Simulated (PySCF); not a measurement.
NICS in rings of unrelated molecules.

NICS = −σ at a ghost point: NICS(0) at the centroid of the ring atoms, NICS(1) 1 Å to either side along the normal of their mean plane, zz for the tensor component along that normal. Level: GIAO PBE0/pcSseg-1 (PySCF, non-relativistic, gas phase) on the GFN2-xTB geometries, one conformer each. Atom numbers follow the mapped SMILES.

Question: Order these rings by mean NICS(1)zz, lowest (most negative) first (ppm).
A. ring C4–C5–C6 in `[O:1]=[C:2]([F:3])[C@@H:4]1[CH2:5][C@H:6]1[C:7]([F:8])([F:9])[F:10]`
B. ring C4–C5–O6–C7–C8–Si9 in `[CH3:1]/[N:2]=[CH:3]/[C@@H:4]1[CH2:5][O:6][CH2:7][CH2:8][SiH2:9]1`
C. ring C3–C4–N5–N6–N10 in `[N:1]#[C:2][c:3]1[cH:4][n:5][n:6]([CH:7]2[CH2:8][CH2:9]2)[n:10]1`
D. ring C2–C3–C8–O9–C10 in `[F:1][C:2]1=[C:3]([C:4]([F:5])([F:6])[F:7])[CH2:8][O:9][CH2:10]1`
E. ring C4–C5–N6–N7–C9 in `[CH3:1][C:2](=[O:3])[c:4]1[cH:5][n:6][n:7]([CH3:8])[c:9]1[CH3:10]`
F. ring C5–C6–C7–C8–C9 in `[CH3:1][S@:2](=[O:3])[CH2:4][C+:5]1[CH2:6][CH2:7][CH2:8][CH2:9]1` (charge +1)
G. ring C4–O6–C7 in `[F:1][C@@H:2]1[CH2:3][C@:4]2([F:5])[O:6][C@:7]2([F:8])[C@@H:9]1[F:10]`

Answer: C (-31.9), E (-26.7), A (-24.8), G (-17.1), F (-3.0), D (-2.0), B (2.7).

```
                            SMILES                                                     ring  NICS(0)  NICS(1)  NICS(1)zz  HOMA  rms pucker (Å)  ring atoms with four or more neighbours
                 N#Cc1cnn(C2CC2)n1      5-membered ring with 3 N; formal bonds all aromatic    -13.8    -13.3      -31.9  0.98            0.00                                        0
                 CC(=O)c1cnn(C)c1C      5-membered ring with 2 N; formal bonds all aromatic    -12.3    -11.2      -26.7  0.93            0.00                                        0
      O=C(F)[C@@H]1C[C@H]1C(F)(F)F           3-membered carbocycle; formal bonds all single    -44.1     -8.8      -24.8     –            0.00                                        3
F[C@@H]1C[C@]2(F)O[C@]2(F)[C@@H]1F          3-membered ring with O; formal bonds all single    -40.5     -5.3      -17.1     –            0.00                                        2
              C[S@](=O)C[C+]1CCCC1           5-membered carbocycle; formal bonds all single     -1.1     -4.2       -3.0     –            0.15                                        4
               FC1=C(C(F)(F)F)COC1  5-membered ring with O; formal bonds 1 double, 4 single     -6.2     -2.0       -2.0     –            0.00                                        2
          C/N=C/[C@@H]1COCC[SiH2]1   6-membered ring with O and Si; formal bonds all single     -2.1     -1.8        2.7     –            0.24                                        5
```

NICS(0) gives another order. The isotropic NICS(1) gives the same order. HOMA uses Krygowski's 1993 parameters; it is left out where a ring has a four-coordinate atom, a triple bond, no multiple bond or a kind of bond without parameters. NICS(1) and NICS(1)zz are means over the two faces.

Cost: 7 timed runs behind this (PBE0/pcSseg-1 NMR shielding; inputs of 14 to 22 atoms) took 29 s to 2.9 min of wall time each (median 51 s), on one thread of various Arm Neoverse and Intel Xeon processors (where recorded). Some machines were shared, so the times are rough.
